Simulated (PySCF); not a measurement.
# Ra(NH2)2: from a saddle point downhill

PySCF 2.14.0, RKS B3LYP, Ra CRENBL with ECP78, N def2-SVP, H def2-SVP; non-relativistic Hamiltonian with scalar-relativistic core potentials where named; density fitting; no spin-orbit coupling. Relaxed within the symmetry of its start, the geometry (D2d) is

```xyz
7

Ra    0.0000    0.0000    0.0000
N     0.0000    0.0000    2.6159
H     0.5622    0.5622    3.2689
H    -0.5622   -0.5622    3.2689
N     0.0000    0.0000   -2.6159
H     0.5622   -0.5622   -3.2689
H    -0.5622    0.5622   -3.2689
```

and its lowest harmonic modes are -94, -94, 216, 216, 260, 350 cm⁻¹ (negative: unstable). It was moved along the lowest mode and relaxed again.

**Question.** Where does it end, and how much lower?

**Answer.** In nearly C2v, 0.510 eV lower, after 37 steps:
```xyz
7

Ra   -1.3471    0.1547    0.0099
N     0.1673   -0.1303    1.9994
H     1.1853   -0.2557    1.9702
H    -0.0396   -0.1404    3.0042
N     0.1586    0.0772   -2.0030
H     1.1798   -0.0170   -1.9728
H    -0.0436    0.1105   -3.0079
```

**Question.** How do the contacts change?

**Answer.** 
```csv
contact,saddle (Å),end (Å)
Ra1–N2 (NH2),2.616,2.516
Ra1–N5 (NH2),2.616,2.515
```


**Question.** Is the end a minimum?

**Answer.** Yes; lowest modes 82, 160, 189, 257, 319, 399 cm⁻¹.

State: singlet.

Time and hardware: 4 timed runs behind this (inputs of 7 atoms) took 12 to 94 s of wall time each, on 2 threads of Arm Neoverse V1. The hosts were shared, so the times are rough.
